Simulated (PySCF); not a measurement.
Isomers of C6H9FO2, one GFN2-xTB conformer each. Single-point energies are computed at PBE0/pcSseg-1 (PySCF, gas phase, no added dispersion term), electronic only.

```tsv
SMILES	GFN2-xTB relative energy (kcal/mol)
FCOC1=COCCC1	0.0
CO[C@@H]1C[C@@H](F)[C@H]2O[C@H]21	10.5
```

Conformers: `[F:1][CH2:2][O:3][C:4]1=[CH:5][O:6][CH2:7][CH2:8][CH2:9]1` with F1–C2–O3–C4 74°, C2–O3–C4–C5 -16°, C4–C5–O6–C7 -9°, C5–O6–C7–C8 42°, O6–C7–C8–C9 -62°, C7–C8–C9–C4 47°; `[CH3:1][O:2][C@@H:3]1[CH2:4][C@@H:5]([F:6])[C@H:7]2[O:8][C@@H:9]12` with C1–O2–C3–C4 -83°, O2–C3–C4–C5 -87°, C3–C4–C5–F6 -152°, C4–C5–C7–O8 -43°, C5–C7–O8–C9 97°.

Question: What does PBE0/pcSseg-1 give for the same structures?

Answer: 
```tsv
SMILES	PBE0/pcSseg-1 E (Eh)	PBE0/pcSseg-1 (kcal/mol)	GFN2-xTB (kcal/mol)	point group
FCOC1=COCCC1	-483.72574	0.0	0.0	C1
CO[C@@H]1C[C@@H](F)[C@H]2O[C@H]21	-483.70642	12.1	10.5	C1
```

Both levels put the same isomer lowest. As drawn, the lower has a C=C bond outside aromatic rings, which the higher lacks; the higher has a three-membered ring, which the lower lacks.

Question: Which frontier levels, dipoles and rotational constants go with these structures?

Answer: 
```csv
SMILES,"HOMO (eV, PBE0/pcSseg-1)",LUMO (eV),dipole (D),"A, B, C (MHz)"
FCOC1=COCCC1,-6.08,0.91,2.47,"3573, 1019, 847.8"
CO[C@@H]1C[C@@H](F)[C@H]2O[C@H]21,-7.66,1.35,2.96,"2962, 1221, 979.0"
```

Time and hardware: of two timed runs behind this (PBE0/pcSseg-1 NMR shielding; inputs of 18 atoms), the shorter needed 31 s of wall time and the longer 62 s, on one thread of Arm Neoverse N1 or Arm Neoverse V1. The hosts were shared, so the times are rough.
